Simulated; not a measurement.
Results of a calculation; reference values are marked as such.
Ts, configuration [Rn] 5f14 6d10 7s2 7p5 (a chosen configuration; the ground configuration is not known). Code: a radial shooting solver on a logarithmic mesh with Libxc functionals. Model: scalar-relativistic Kohn-Sham, PBE, spin-polarised, spherical densities, finite nucleus; open shells are filled with parallel spins first (spin-orbit coupling, left out, can overturn this in heavy ions); Fermi nuclear charge, rms radius 6.13 fm (estimated from 0.836 A^(1/3) + 0.57 fm).

X-ray form factor f0, the Fourier transform of the density (f0(0) = 117):

sin(theta)/lambda (1/angstrom)  f0 (electrons)
0.05                                   115.285
0.1                                    110.934
0.15                                   105.440
0.2                                     99.811
0.25                                    94.425
0.3                                     89.363
0.4                                     80.216
0.5                                     72.343
0.6                                     65.646
0.8                                     55.044
1                                       47.097
1.25                                    39.747
1.5                                     34.381
2                                       26.623

The calculation behind this took 0.34 s (wall time) on one thread (processor not recorded).
